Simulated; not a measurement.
Values are calculated unless marked as measured or tabulated.
All-electron atom: Al2+ in [He] 2s1 2p6 3s1 4s1 (not the ground configuration).

Level of theory: non-relativistic Kohn-Sham, r2SCAN, spin-polarised, spherical densities, point nucleus; open shells are filled with parallel spins first; meta-GGA in the generalised Kohn-Sham scheme (a radial shooting solver on a logarithmic mesh with Libxc functionals).

Energy parts (eV):
part                      energy
total                  -6438.059
kinetic                 6429.053
electron-nucleus      -14973.477
Hartree                 2569.032
exchange-correlation    -462.667

Orbitals (lengths in bohr, moments of r in powers of bohr):
orbital  occ.  eigenvalue (eV)      <r^4>   <1/r>
1s up       1        -1571.619  0.0009905   12.59
1s down     1        -1569.594  0.0009913   12.57
2s up       1        -157.2359     0.3489   2.413
2s down     0        -152.8210     0.3566   2.396
2p up       3        -117.8792     0.3662   2.293
2p down     3        -113.8800     0.3684   2.289
3s up       1         -32.5587      28.92  0.7066
3p up       0         -24.3528      48.83  0.6266
3d up       0         -14.2060      140.6  0.4513
4s up       1         -12.2690      684.2  0.2965

The highest occupied level is 4s up at -12.269 eV. The configuration is held as typed, so some empty levels lie below it. The electron density at the nucleus is 1365 e/bohr^3. Spin moment in Bohr magnetons: 3. The spin density at the nucleus is 55.86 e/bohr^3 (1s 1.70, 2s 47.31, 3s 5.65, 4s 1.21), a Fermi contact field of 2.93e+03 T. Virial ratio -V/T = 2.00140. The density falls to 0.001 e/bohr^3 at r = 4.85 bohr. Summed over all electrons, <r^2> = 29.54 bohr^2, which gives a Langevin (diamagnetic) susceptibility term of -23.4 x 10^-6 cm^3/mol.

Run time: the run behind this took 0.19 s of wall time on one thread (processor not recorded).
